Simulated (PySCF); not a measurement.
Structure from NMR data

The spectra below were simulated for a compound C$_{5}$H$_{6}$F$_{2}$N$_{2}$.

¹H NMR (300 MHz, computed): δ 5.45 (m, 1H), 4.06 (q, 2H), 1.35 (t, 3H).

¹³C{¹H} NMR (computed): δ 168.6 (C), 159.5 (C), 78.9 (CH), 45.4 (CH2), 18.5 (CH3).

One averaged value for each set of equivalent atoms, relativity neglected, one computed conformer, no solvent model. GFN2-xTB structure; shielding tensors at PBE0/pcSseg-1 (GIAO); PySCF 2.14.

Referencing at the same level of theory: ¹H and ¹³C vs TMS.

Q: Propose a structure and justify it.

A: 
- The formula gives 3 degrees of unsaturation (1 ring in the answer).
- 5 carbon signals for 5 carbons: no two carbons are equivalent.
- Carbon types of the structure: 2 × C, 1 × CH, 1 × CH2, 1 × CH3, which accounts for all hydrogens.
- δC 168.6, 159.5: aromatic carbon bearing fluorine; σ withdrawal by the attached heteroatom moves it downfield of the ring CH carbons.
- δC 78.9: aromatic CH.
- δC 45.4: sp3 CH2 bonded to N; the inductive effect lowers its shielding.
- δC 18.5: methyl carbon; saturated and bonded to C and H only.
- δH 5.45: hydrogen on an aromatic CH.
- δH 4.06: hydrogen on an sp3 CH2 bonded to N; its carbon carries N, which withdraws density.
- δH 1.35: hydrogen on a methyl carbon.

Structure: `InChI=1S/C5H6F2N2/c1-2-9-5(7)3-4(6)8-9/h3H,2H2,1H3`.

This is the structure that produced the data.

Splittings by ¹⁹F in the carbon and heteronuclear signals aren't shown, as no couplings were computed. Shifts are as computed. Against solution values, carbons near 30 ppm lie about +3 ppm off and those near 130 ppm about +5 ppm. Of 1211 compounds with measured shifts, 218 miss one by over three times the rms of a fit or turn the order of signals round; such compounds aren't used in these exercises. Multiplicities follow the n + 1 count of equivalent neighbours, as no J values were calculated; m marks all less simple cases, F and P coupling included.

Run time: the PBE0/pcSseg-1 NMR shielding run behind this (15 atoms in its input) needed 22 s of wall time on one thread of Arm Neoverse V2, with a peak memory of 0.75 GiB. The host was shared with other jobs, which can slow a run.
